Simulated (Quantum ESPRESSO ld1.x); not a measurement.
One sound ld1.x (Quantum ESPRESSO 7.5) input for neutral europium gives E = -10844.83 hartree in 29 iterations:

```
 &input
    zed=63.0,
    iswitch=1,
    rel=2,
    dft='PW',
    config='[Xe] 4f7 6s2',
    lsmall=.true.,
    prefix='ld1',
    max_out_wfc=37,
    file_charge='ld1.rho',
 /
```

Changed or added lines, one case at a time, and what came of them:

- xmin=-20.0: refused. The program stops in do_mesh with "ndmx is too small": a lower xmin needs more points.
- dft='B3LYP': silently wrong. The run ends normally but computes no exact exchange: ld1.x 7.5 accepts the name and uses a semilocal functional in its place (index line 7 12 9 7 0 0 0). The numbers are not those of the hybrid.
- config='[Xe] 4f7 6s2 1s1': refused. The program stops in el_config with "occupation wrong": the bracketed core already holds 1s.
- dx=0.002: refused. The program stops in do_mesh with "ndmx is too small": the mesh holds 3500 points at most, so dx, xmin and rmax must fit that.
- xmin=-1.0: refused. The program stops in ld1_readin with "wrong xmin": xmin is refused above -2.
- tr2=1e-25: usable despite the warning. The threshold lies below the rounding noise, so the cycle runs to its limit and warns, but the energy differs from the sound run by less than 1e-5 hartree.
- rel=1 lsd=1 dft='PW91': silently wrong. The run ends normally, but in this build (ld1.x 7.5) Etot and Exc of a spin-polarised run lack the gradient corrections of exchange and correlation and come out near their LSDA values (nitrogen, PBE: -54.132 hartree against -54.536 from two other codes). The eigenvalues and orbitals are those of the GGA; the energies must not be used.
